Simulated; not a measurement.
Values are calculated unless marked as measured or tabulated.
Kinetic energies: the exact non-interacting value of the Kohn-Sham orbitals and orbital-free approximations, in hartree. Species: Hg47+ [Ar] 3d10 4s2 4p3; Rg [Rn] 5f14 6d10 7s1; At2+ [Hg] 6p3. Level of theory: non-relativistic Kohn-Sham, exchange-only PBE, spin-polarised, spherical densities, point nucleus (a radial shooting solver on a logarithmic mesh with Libxc functionals). Every spin shell is full or empty, so the densities are truly spherical. Functionals are evaluated on that one density, not self-consistently.

exact: Hg47+ 16857.8; Rg 40074.2; At2+ 21264.5
Thomas-Fermi: Hg47+ 16015; Rg 38414; At2+ 20305
von Weizsacker: Hg47+ 6618.8; Rg 12700; At2+ 7375.7
TF + vW: Hg47+ 22633; Rg 51114; At2+ 27680
TF + vW/5: Hg47+ 17338; Rg 40954; At2+ 21780
LC94: Hg47+ 16871; Rg 40091; At2+ 21272
revAPBEK: Hg47+ 16906; Rg 40142; At2+ 21305
Thakkar: Hg47+ 16753; Rg 39730; At2+ 21098
Pearson: Hg47+ 16709; Rg 39777; At2+ 21093
LKT: Hg47+ 19902; Rg 45716; At2+ 24574
PG1: Hg47+ 19250; Rg 44458; At2+ 23843
DePristo-Kress: Hg47+ 16840; Rg 39995; At2+ 21225
Ernzerhof: Hg47+ 16797; Rg 39896; At2+ 21167

Run times: 3 timed runs behind this took 0.24 to 0.54 s of wall time each, on one thread (processor not recorded).
